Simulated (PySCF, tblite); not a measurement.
Isomers of C5H10FO (doublet state), one GFN2-xTB conformer each. Single-point energies are computed at B3LYP/pcH-1 (PySCF, gas phase, no added dispersion term), electronic only. GFN2-xTB treats the open shell by occupation alone, and not every SCF solution was tested for stability.

Question: Rank them by B3LYP/pcH-1 energy, lowest first (kJ/mol).
A. `[CH3:1][C@H:2]([OH:3])[CH2:4][CH:5][CH2:6][F:7]` (doublet state) with C1–C2–O3–H 175°, C1–C2–C4–C5 -171°, C2–C4–C5–C6 -85°, C4–C5–C6–F7 96°
B. `[CH3:1][CH2:2][CH2:3][C:4]([OH:5])[CH2:6][F:7]` (doublet state) with C1–C2–C3–C4 180°, C2–C3–C4–O5 78°, C3–C4–O5–H 8°, C3–C4–C6–F7 65°
C. `[CH3:1][CH2:2][CH2:3][C@H:4]([OH:5])[CH:6][F:7]` (doublet state) with C1–C2–C3–C4 -71°, C2–C3–C4–O5 -166°, C3–C4–O5–H -60°, C3–C4–C6–F7 -141°
D. `[CH3:1][C@H:2]([OH:3])[CH:4][CH2:5][CH2:6][F:7]` (doublet state) with C1–C2–O3–H -178°, C1–C2–C4–C5 -141°, C2–C4–C5–C6 -93°, C4–C5–C6–F7 64°

Answer: B (0.0), A (17.3), D (20.3), C (54.5).

Neighbours under 21 kJ/mol apart (CCC[C](O)CF and C[C@H](O)C[CH]CF; C[C@H](O)C[CH]CF and C[C@H](O)[CH]CCF) can change places with a better method, another conformer or zero-point energy. GFN2-xTB itself gives, in the same order: 0.0, 31.6, 38.6, 41.9. Both levels put the same isomer lowest; measured from each level's own lowest isomer, the values differ by up to 18.3 kJ/mol (C[C@H](O)[CH]CCF: 38.6 against 20.3).

Q: What happens when harmonic zero-point energies from GFN2-xTB frequencies are added?

A: 
```tsv
SMILES	ZPE (kJ/mol)	electronic (kJ/mol)	with ZPE (kJ/mol)
CCC[C](O)CF	370.0	0.0	0.0
C[C@H](O)C[CH]CF	367.6	17.3	14.9
C[C@H](O)[CH]CCF	367.6	20.3	18.0
CCC[C@H](O)[CH]F	369.0	54.5	53.5
```

The zero-point energies span 2.4 kJ/mol. The order is unchanged.

Wall time of the runs with 17 atoms in the input: PySCF (4 runs), 44 s to 2.2 min each. They ran on one thread of various AMD EPYC and Arm Neoverse processors. The times give a sense of scale. The hosts were shared, so the times are rough.
